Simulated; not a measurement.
Relaxation of CH3ClOSi (7 atoms, charge 0, multiplicity 1), to a largest force component of 0.02 eV/Å in at most 40 steps.

Method: RKS BLYP-D4/6-31G*.

```xyz
7
Properties=species:S:1:pos:R:3
C 0.367 -0.296 -2.160
O 0.284 0.565 -2.889
Si -0.232 -0.122 1.075
Cl 1.283 0.818 0.118
H -0.422 0.540 2.363
H 0.146 -1.517 1.246
H -1.427 0.012 0.247
```

Problem. Where does it end, and by what steps?

Solution. It converged. The force dipped under the threshold on the way, but the program's further checks kept it going. After 26 steps the energy has fallen by 0.328 eV; O2 moved furthest, 0.73 Å.

| step | energy less start (eV) | largest force component (eV/Å) | accepted |
| --- | --- | --- | --- |
| 0 | 0.0000 | 2.135 | yes |
| 1 | -0.2489 | 1.309 | yes |
| 2 | -0.2965 | 0.735 | yes |
| 3 | -0.3020 | 0.530 | yes |
| 4 | -0.3066 | 0.131 | yes |
| 5 | -0.3114 | 0.038 | yes |
| 6 | -0.2051 | 3.745 | no |
| 7 | -0.3156 | 0.044 | yes |
| 8 | -0.3151 | 0.749 | no |
| 9 | -0.3182 | 0.046 | yes |
| 10 | -0.3200 | 0.193 | yes |
| 11 | -0.3204 | 0.559 | yes |
| 12 | -0.3202 | 0.709 | no |
| 13 | -0.3237 | 0.193 | yes |
| 14 | -0.3250 | 0.149 | yes |
| 15 | -0.3266 | 0.010 | yes |
| 16 | -0.3136 | 1.442 | no |
| 17 | -0.3265 | 0.378 | no |
| 18 | -0.3271 | 0.072 | yes |
| 19 | -0.3263 | 0.460 | no |
| 20 | -0.3275 | 0.016 | yes |
| 21 | -0.3277 | 0.083 | yes |
| 22 | -0.3275 | 0.200 | no |
| 23 | -0.3278 | 0.003 | yes |
| 24 | -0.3279 | 0.052 | yes |
| 25 | -0.3279 | 0.045 | yes |
| 26 | -0.3279 | 0.015 | yes |

```xyz
7
Properties=species:S:1:pos:R:3
C 0.088 -0.295 -2.303
O 0.608 0.032 -3.274
Si -0.239 -0.034 1.149
Cl 1.272 1.270 0.495
H -0.345 0.110 2.631
H 0.140 -1.431 0.798
H -1.525 0.349 0.505
```

Whether the end is a true minimum wasn't checked by a vibrational analysis.

The run took 47 s on 1 thread of Arm Neoverse V1, on a shared host, peak memory 0.14 GiB.
